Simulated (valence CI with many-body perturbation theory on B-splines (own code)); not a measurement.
The numbers below are computed, except where a source is named.
## Ac VIII: magnetic and hyperfine properties of the levels

Level of theory: valence CI with perturbative core correlation (CI+MBPT): four valence electrons over a frozen Dirac-Fock core [Xe] 4f14 5d10, a basis of 11 s, 11 p, 9 d, 7 f, 5 g, 2 h, 1 i functions for each j, with the one-electron correlation potential Σ1 (screened to all orders), the two-electron term Σ2, the three-electron term Σ3, Breit, model QED; selected single and double excitations, second order for the rest, scaled by the run's own slope (own B-spline code, finite nucleus).

No measured levels were compared; by estimate levels hold to about 250 cm⁻¹ or 0.2 % of their energy and the worst to 1 %, as in measured heavy ions of charge 2 to 7; those with d or f electrons hold less well. Core correlation moves these levels by up to 16000 cm⁻¹, and in measured spectra 5 to 20 % of such shifts remained as error; rates that hang on mixing are uncertain with them.

A/g_I is the dipole constant over the nuclear g factor μ/I (μ in nuclear magnetons, uniformly magnetised nucleus), B/Q the quadrupole constant per barn. Both hold the static response of the core; the bare values leave it out. Large factors of s and p1/2 electrons are usually good to 5 to 10 %; those of open d and f shells near neutrality can be off by tens of per cent, and small factors of p3/2, d and f electrons come from cancelling terms and can be off by a factor of two or in sign, in half-filled shells by more. B is blank for J = 1/2, where it vanishes, and for nearly pure S terms. Energies count from the lowest level. Levels with J = 0 are left out.

Levels are named by their leading jj configuration (3d3/2^4 stands for four electrons in 3d with j = 3/2), which in mixed levels can hold well under half, so a name can repeat and another be missing. Letters in brackets count levels of one name in rising energy.

```
                     Level  E (cm⁻¹)      g  A/g_I (MHz)  A/g_I bare  B/Q (MHz/b)  B/Q bare
    (6s^2 6p1/2 6p3/2) J=1     62741  1.501        -9180       -9050         4410      3860
    (6s^2 6p1/2 6p3/2) J=2     69299  1.199        15400       14100         6110      5330
        (6s^2 6p3/2^2) J=2    137680  1.300         3350        2800         2360      2110
    (5f5/2 6s^2 6p1/2) J=3    187190  0.832         8790        8360          500       118
    (5f7/2 6s^2 6p1/2) J=3    195590  1.176        -5890       -5200         -377      -761
    (5f5/2 6s^2 6p1/2) J=2    196730  0.845        -7600       -6810         -461      -650
    (6s 6p1/2^2 6p3/2) J=2    196910  1.664        48100       44000         5800      5040
    (5f7/2 6s^2 6p1/2) J=4    197940  1.098         6510        6250        -1040     -1400
    (6s 6p1/2^2 6p3/2) J=1    218370  0.961       -38200      -35700         7060      6250
(6s 6p1/2 6p3/2^2) J=2 [a]    252630  1.470        26500       24300         4300      3750
    (6s^2 6p1/2 6d3/2) J=2    255190  0.815        14100       13000          808       414
    (5f5/2 6s^2 6p3/2) J=3    256490  0.959         1050         973         -921      -997
    (5f7/2 6s^2 6p3/2) J=4    260400  1.161         1090        1130         2980      2350
    (5f7/2 6s^2 6p3/2) J=5    263580  1.200         1200        1160        10000      8310
    (5f5/2 6s^2 6p3/2) J=2    263780  0.966          319         427        -4370     -3880
    (6s 6p1/2 6p3/2^2) J=3    264250  1.286        31800       29300        -2530     -2380
    (5f7/2 6s^2 6p3/2) J=3    265040  1.198          287         498        -4730     -4360
    (5f5/2 6s^2 6p3/2) J=1    267450  0.498        -2070       -1330         1180       943
    (5f5/2 6s^2 6p3/2) J=4    272760  1.040         1270        1190         6330      5220
    (6s^2 6p1/2 6d3/2) J=1    274180  0.945       -15000      -14300         -653      -688
    (5f7/2 6s^2 6p3/2) J=2    278500  1.021        -1130        -589         3360      2690
    (6s^2 6p1/2 6d5/2) J=2    280950  1.188        -6870       -6460         1730      1300
    (6s^2 6p1/2 6d5/2) J=3    281220  1.159        18500       17200         3200      2580
(6s 6p1/2 6p3/2^2) J=1 [a]    289800  1.213        33500       31000        -7420     -6560
(6s 6p1/2 6p3/2^2) J=2 [b]    294320  1.161         3890        3380         -976      -981
(6s 6p1/2 6p3/2^2) J=1 [b]    298200  1.401        24600       22400         2380      2040
    (5f5/2 6s 6p1/2^2) J=2    320910  0.570       -26500      -24200         -874     -1040
    (5f5/2 6s 6p1/2^2) J=3    323210  1.099        16700       15600         -210      -519
    (5f7/2 6s 6p1/2^2) J=4    328050  1.302        21100       19700        -1710     -2010
       (6s^2 6p1/2 7s) J=1    329340  1.331        56200       52700         -329      -290
    (6s^2 6p3/2 6d5/2) J=2    334300  1.305        20000       18400        -6940     -6190
    (6s^2 6p3/2 6d5/2) J=4    338310  1.251         1540        1280        10400      8720
    (6s^2 6p3/2 6d3/2) J=2    338460  1.070          561         257         -673      -612
    (5f7/2 6s 6p1/2^2) J=3    339320  1.043        -6200       -5650         -646      -924
    (6s^2 6p3/2 6d3/2) J=1    340700  1.154         4320        3670        -3280     -2760
    (6s^2 6p3/2 6d3/2) J=3    340890  1.109          808         616         4090      3350
```

Problem. Take the isotope of mass number 227, with I = 3/2, μ = 1.1 μN and Q = 1.74 b. What is the hyperfine structure of (5f5/2 6s^2 6p1/2) J=3?

Solution. From the table A = 6450 MHz, B = 869 MHz. Shifts from the centre of gravity in MHz: F = 3/2: -38200, F = 5/2: -22700, F = 7/2: -434, F = 9/2: 29200.

The calculation behind this took 7.7 min (wall time) on one thread of Intel Xeon at 2.3 GHz. The host was shared, so the time is rough.
